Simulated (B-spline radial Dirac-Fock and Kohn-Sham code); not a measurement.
## How the binding energies of Es⁹¹⁺ add up

System: Es⁹¹⁺, [He] 2s2 2p4; nuclear rms radius 5.8505 fm (A = 252).

Input file task.json (cfg lists n, l and occupation; rrms is the nuclear radius in fm):

```json
{"items": [{
  "Z": 99,
  "q": 91,
  "cfg": [[1, 0, 2], [2, 0, 2], [2, 1, 4]],
  "A": 252,
  "rrms": 5.8505,
  "do": ["binding"]
}]}
```

Run with: `python xray_run.py task.json out`

Level of theory: Dirac-Fock energy differences between relaxed states, corrected for Breit and QED terms; an atomic code on a B-spline grid. No correlation. Energies are counted from the vacuum level.

All terms are in eV, carry their sign (relaxation lowers the binding energy) and add up to the binding energy; ⟨r⟩ is the mean radius of the orbital in the initial state.

```
subshell  −ε (Koopmans)  relaxation    Breit      QED  binding energy  ⟨r⟩ (bohr)
       K       150779.2      -23.13  -551.03  -337.03        149868.0       0.012
      L1        37173.6       -2.50   -68.08   -61.83         37041.2       0.049
    L2,3        32675.5       -2.80   -69.81    -9.68         32593.2       0.050
```

For the deepest level, K (1s), the Breit terms make up -0.368 % of the binding energy, QED -0.225 % and orbital relaxation -0.015 %.

Going to the tabulated ground configuration of the next ion removes an electron from L2,3 (2p), computed at 32593.2 eV. NIST lists 30700 ± 300 eV as the ionisation energy of this species (theoretical), -1893.20 eV from the computed value. Where a p, d or f shell is open in either ion the computed value averages over both j values and all terms, while the table refers to the lowest levels; that difference holds spin-orbit splitting (largest in heavy or highly charged ions), term energies where several electrons share open shells, and correlation, and it can reach 10 % or more.
